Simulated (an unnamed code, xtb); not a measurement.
One start, two levels: H9Si4 (intended: SMILES [SiH2][SiH2][SiH2][SiH3]), torsions set: Si1-Si2-Si3-Si4 = 0 deg, Si2-Si3-Si4-H11 = 60 deg.

```xyz
13

Si    -1.6286     1.7374    -0.8354
Si    -1.6300    -0.4629    -0.2527
Si     0.4014    -1.2927     0.5127
Si     2.1923     0.1644     0.6076
H     -0.5468     2.2413    -1.6941
H     -2.8251     2.4561    -1.2790
H     -2.6424    -0.6069     0.8165
H     -2.1404    -1.3885    -1.2893
H      0.1796    -1.9182     1.8282
H      0.7416    -2.4391    -0.3488
H      1.9400     1.3072     1.4905
H      3.3787    -0.5141     1.1368
H      2.5796     0.7162    -0.6934
```
Charge 0, spin multiplicity 2.

With GFN2-xTB (xtb) the first stationary point (very flat minimum (lowest mode 11 cm⁻¹; its symmetry is not resolved)) lies 0.52 kcal/mol below the start; the intended bonds are there; point group C1.

**Question.** What does B3LYP (VWN5)/def2-TZVP, unrestricted in the unnamed code give from the same start?

**Answer.** The same connectivity: the first stationary point (minimum) lies 4.42 kcal/mol below the start; the intended bonds are there; point group C1.
Bonds (Å): Si1–Si2 2.340, Si1–H5 1.486, Si1–H6 1.487, Si2–Si3 2.356, Si2–H7 1.486, Si2–H8 1.490, Si3–Si4 2.352, Si3–H9 1.487, Si3–H10 1.487, Si4–H11 1.484, Si4–H12 1.484, Si4–H13 1.484; angles (°): Si2–Si1–H5 114.0, Si2–Si1–H6 114.8, H5–Si1–H6 109.5, Si1–Si2–Si3 111.3, Si1–Si2–H7 107.8, Si1–Si2–H8 111.5, Si3–Si2–H7 109.3, Si3–Si2–H8 109.4, H7–Si2–H8 107.4, Si2–Si3–Si4 112.8, Si2–Si3–H9 108.9, Si2–Si3–H10 109.0, Si4–Si3–H9 109.2, Si4–Si3–H10 109.2 (the first ones only). GFN2-xTB: This xTB method has no spin polarisation; the multiplicity only sets the occupations.
B3LYP (VWN5): Another start of this set ends 1.28 kcal/mol lower at this level (same bonds; that end against this one: another conformation, Si–Si–Si–Si torsions 179° against 63°; Cs).
B3LYP (VWN5): <S²> = 0.75. Bonds are judged by distance (1.2 times the sum of covalent radii, 1.32 for bridging hydrogen, 1.5 where pieces are held stiffly; atoms across a flat four-ring of two O, N, S or halogen bridges, and doubly bridged s-block atoms, are not joined).
